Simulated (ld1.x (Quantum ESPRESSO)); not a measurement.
**LDA (PZ) TM dataset for antimony, fully relativistic all-electron reference.**

- Element: Sb
- Generator: ld1.x (Quantum ESPRESSO) 7.5
- Type: norm-conserving Troullier–Martins (Kleinman–Bylander form)
- Functional: LDA (PZ)
- Relativity: fully relativistic
- Frozen core: [Ar] 3d10
- Valence charge: 23
- Reference configuration: 4s2 4p6 4d10 5s2 5p2.5 (charge +0.5)
- Partial waves: 4s (bound): rc 1.15 bohr; 4p (bound): rc 1.00 bohr; 4d (bound): rc 1.65 bohr
- Local potential: all-electron potential smoothed inside 1.50 bohr (lloc = -1)
- Core correction: none

Open shells are filled in proportion to 2j + 1 (rel_dist='average').

Occupied shells without a wave of their own: 5p, 5s. They enter only through the test configuration that unscreens the potential.

All-electron outer shells of the reference configuration (LDA (PZ), scalar-relativistic, ld1.x):

| shell | level (eV) | outermost node (bohr) | outermost maximum (bohr) |
| --- | --- | --- | --- |
| 3p | -754.06 | 0.13 | 0.30 |
| 3d | -520.22 | – | 0.24 |
| 4s | -152.58 | 0.39 | 0.73 |
| 4p | -105.69 | 0.39 | 0.76 |
| 4d | -37.63 | 0.38 | 0.84 |
| 5s | -16.87 | 0.95 | 1.88 |
| 5p | -8.48 | 1.04 | 2.29 |

Is a potential produced?

No. ld1.x (Quantum ESPRESSO) 7.5 stopped with "run_pseudo: Errors in PS-KS equation": the pseudo-atom solver did not find the valence states with the expected number of nodes, which is the usual sign of a ghost state. Before that it printed "Warning: n=2, l=0 expected 1 nodes, found 2".

Cost: the calculation behind this lasted 1.6 s of wall time on one thread (processor not recorded).
